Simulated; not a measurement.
Two isomers of C2H6B2: A = `BB1CC1`, B = `B/C=C/B`.

Gas-phase electronic energies from the program, PBE0-D4/def2-TZVP geometries. CBS: MP2 limit from def2 TZ/QZ plus the TZ coupled-cluster correction, frozen cores. Functionals use def2-TZVPP.

Question: Which is lower in electronic energy at CCSD(T)/CBS, and by how much? (Estimate.)

Answer: The calculation gave: B, by 8.7 kcal/mol.

Question: Give E(B) − E(A) in kcal/mol with PBE0-D4, CCSD(T)/def2-TZVPP, PBE-D4, r2SCAN-D4, HF/def2-TZVPP, BLYP-D4, LDA (SPW92). (An estimate is asked.)

Answer: The calculation gave: PBE0-D4 -1.1, CCSD(T)/def2-TZVPP -9.4, PBE-D4 0.1, r2SCAN-D4 -1.1, HF/def2-TZVPP -16.6, BLYP-D4 -8.0, LDA (SPW92) 5.8. The order is the other way round with LDA (SPW92).

Question: Does the order hold for the free energy at 298.15 K (harmonic terms from PBE0-D4)? (Estimate.)

Answer: The calculation gave: Yes: G(B) − G(A) = -10.8 kcal/mol.

Largest T1 diagnostic: 0.014.

From BLYP to BHLYP (50 % exact exchange), in def2-TZVPP and without D4, E(B) − E(A) moves by −2.1 kcal/mol. In def2-TZVPP, CCSD(T) changes the Hartree–Fock value by +7.2 kcal/mol (the triples alone add +0.1 kcal/mol) and MP2 changes it by +8.3 kcal/mol.

Wall-clock times of runs on species here (10 atoms): BLYP-D4/def2-TZVPP single point (2 runs), 2 to 2.1 s each; PBE0-D4/def2-TZVP vibrational analysis (2 runs), 1.7 to 2 min each. They ran on 2 threads of AMD EPYC 7B13 or Arm Neoverse V1. The hosts were shared, and the program was a development build.
